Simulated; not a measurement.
`S=CB(S)Cl` + `C=C` → `C=CB(S)Cl` + `C=S`  (formal exchange of groups at a B–C bond)

Isolated molecules relaxed with PBE0-D4/def2-TZVP; ΔE leaves out vibrations. CCSD(T)/CBS adds triple-zeta CCSD(T) − MP2 to the extrapolated MP2 energy (def2 sets, frozen cores). This one scheme is used for every species. Functionals use def2-TZVPP. B3LYP here is the variant with VWN-RPA as its local correlation; programs differ in this. Each species was taken in one conformer, which may not be the lowest.

| level | ΔE (kJ/mol) |
| --- | --- |
| r2SCAN | -14.6 |
| B3LYP | -15.0 |
| HF/CBS(def2) | -24.3 |
| CCSD/CBS(def2) | -15.8 |

Task: What does CCSD(T)/CBS give? (Best estimate.)

Result: The calculation gave: -14.5 kJ/mol. The listed levels differ from it by -0.1, -0.5, -9.8, -1.3 kJ/mol.

Largest T1 diagnostic among the species: 0.016.

In def2-TZVPP, CCSD(T) changes the Hartree–Fock value by +8.7 kJ/mol (the triples alone add +1.3 kJ/mol) and MP2 changes it by +10.1 kJ/mol. From PBE to PBE0 (25 % exact exchange), in def2-TZVPP and without D4, ΔE moves by −3.6 kJ/mol.

CCSD(T)/CBS has its own doubt, a few kJ/mol and more with outer-core shells, so smaller differences from it don't rank the levels.

Wall times of runs on species here (4 to 9 atoms): PBE0-D4/def2-TZVPP single point (4 runs), 0.5 to 4.5 s each; CCSD(T)/def2-TZVPP single point (4 runs), 1.8 s to 1.7 min each. They ran on 2 to 4 threads of various AMD EPYC and Arm Neoverse processors. The hosts were shared, so the times are rough. The program was a development build.
